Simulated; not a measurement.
The numbers below are computed, except where a source is named.
Species: At5+. Configuration: [Hg] (the NIST ground configuration).

Level of theory: non-relativistic Kohn-Sham, PBE, spin-polarised, spherical densities, point nucleus; relativity is left out, which matters for an element this heavy (a radial shooting solver on a logarithmic mesh with Libxc functionals).

Energy parts (hartree):
| part | energy |
|---|---|
| total | -21265.5468 |
| kinetic | 21260.9462 |
| electron-nucleus | -50397.3546 |
| Hartree | 8253.2550 |
| exchange-correlation | -382.3934 |

Orbitals (lengths in bohr, moments of r in powers of bohr; r(max) is where P^2 peaks):
orbital,occ.,eigenvalue (hartree),<r^2>,r(max),<r^4>
1s,2,-3131.429,0.0004233,0.01182,4.513e-07
2s,2,-534.0789,0.006544,0.06409,0.00007165
2p,6,-515.1569,0.004816,0.04965,0.00004464
3s,2,-131.0824,0.03998,0.1742,0.002372
3p,6,-122.0017,0.03664,0.1635,0.002077
3d,10,-105.0483,0.02797,0.1280,0.001354
4s,2,-31.83829,0.1859,0.3844,0.04932
4p,6,-27.78716,0.1886,0.3822,0.05195
4d,10,-20.28284,0.1926,0.3718,0.05758
4f,14,-10.03250,0.1980,0.3234,0.07277
5s,2,-7.41651,0.8632,0.8203,1.056
5p,6,-5.98430,0.9734,0.8560,1.373
5d,10,-3.58148,1.352,0.9570,2.825
6s,2,-2.27301,4.243,1.819,25.05

The highest occupied level is 6s at -61.852 eV. For comparison, the ionisation energy in NIST's Atomic Spectra Database is 72 eV (theoretical). In exact Kohn-Sham theory the highest level is minus the ionisation energy, but local and semilocal functionals leave it too shallow, through self-interaction and a potential that decays too fast; potentials with the right tail come closer. Summed over all electrons, <r^2> = 36.40 bohr^2, which gives a Langevin (diamagnetic) susceptibility term of -28.8 x 10^-6 cm^3/mol. The density falls to 0.001 e/bohr^3 at r = 3.31 bohr.

Time and hardware: the run behind this needed 0.3 s on one thread (processor not recorded).
